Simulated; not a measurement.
**Relative stability**

The two ends of one reaction step of C₂H₆BFO, singlet (PBE0-D4/def2-TZVP).

A:

B1  (0.109, -0.203, 0.487)
C2  (1.520, -0.582, 1.036)
O3  (-0.050, 0.298, -0.753)
C4  (-1.311, 0.655, -1.288)
H5  (-1.304, 1.722, -1.521)
F6  (-0.970, -0.379, 1.266)
H7  (1.739, -0.016, 1.946)
H8  (2.312, -0.397, 0.310)
H9  (1.546, -1.638, 1.321)
H10  (-1.468, 0.096, -2.212)
H11  (-2.125, 0.443, -0.593)
(Å)

B:

```
11
angstrom
B -1.6051 -0.1545 0.3079
C 1.8332 0.1153 0.6331
O -1.4518 -1.2339 -0.4444
C -1.4837 0.1180 -1.1618
H 1.1826 0.6319 1.3391
F -1.7568 0.1284 1.5737
H 2.7719 -0.1306 1.1283
H 2.0344 0.7643 -0.2190
H 1.3556 -0.8030 0.2915
H -0.5339 0.3517 -1.6339
H -2.3464 0.2123 -1.8146
```

Computed with an electronic-structure code (basis: def2-TZVPP); correlated methods freeze the cores. B3LYP uses VWN-RPA correlation.

(1) Which structure is lower at CCSD(T), and by how much? (An estimate is asked for; the value comes from the calculation.)

No T1 diagnostic of these runs exceeds 0.013.

Answers

(1) Computed: A, by 188.9 kJ/mol (electronic energy, against the other). By their contacts, A is C₂H₆BFO ([CH3][O][B]([CH3])[F]) and B is a complex of CH₂BFO ([F][B]1[CH2][O]1) + CH₄.

All methods give the same order:

```json
{"method": "SPW92", "E(B) − E(A) (kJ/mol)": "206.5"}
{"method": "PBE-D4", "E(B) − E(A) (kJ/mol)": "176.8"}
{"method": "BLYP-D4", "E(B) − E(A) (kJ/mol)": "174.3"}
{"method": "r2SCAN-D4", "E(B) − E(A) (kJ/mol)": "187.4"}
{"method": "B97M-V", "E(B) − E(A) (kJ/mol)": "181.9"}
{"method": "PBE0-D4", "E(B) − E(A) (kJ/mol)": "192.1"}
{"method": "B3LYP-D4", "E(B) − E(A) (kJ/mol)": "187.8"}
{"method": "r2SCAN0-D4", "E(B) − E(A) (kJ/mol)": "198.1"}
{"method": "BHLYP-D4", "E(B) − E(A) (kJ/mol)": "205.5"}
{"method": "CAM-B3LYP-D4", "E(B) − E(A) (kJ/mol)": "197.0"}
{"method": "wB97X-V", "E(B) − E(A) (kJ/mol)": "192.0"}
{"method": "wB97M-V", "E(B) − E(A) (kJ/mol)": "189.6"}
{"method": "B2PLYP", "E(B) − E(A) (kJ/mol)": "186.7"}
{"method": "PBE-QIDH", "E(B) − E(A) (kJ/mol)": "198.4"}
{"method": "RPA on PBE", "E(B) − E(A) (kJ/mol)": "180.5"}
{"method": "HF", "E(B) − E(A) (kJ/mol)": "207.7"}
{"method": "MP2", "E(B) − E(A) (kJ/mol)": "186.6"}
{"method": "CCSD", "E(B) − E(A) (kJ/mol)": "193.3"}
{"method": "CCSD(T)", "E(B) − E(A) (kJ/mol)": "188.9"}
```

Labels in which every atom is bracketed show which atoms are joined, not bond orders.

For scale, one of the runs: CCSD(T)/def2-TZVPP, 239 basis functions, launched by `dft run in.yaml --threads 4 --pin off --events-out ev --progress --plain --max-ram 9574MiB`. Time: 2.2 min of wall clock on 4 CPU threads of an Arm Neoverse V1; the host was shared. Peak host memory: 4.9 GiB.
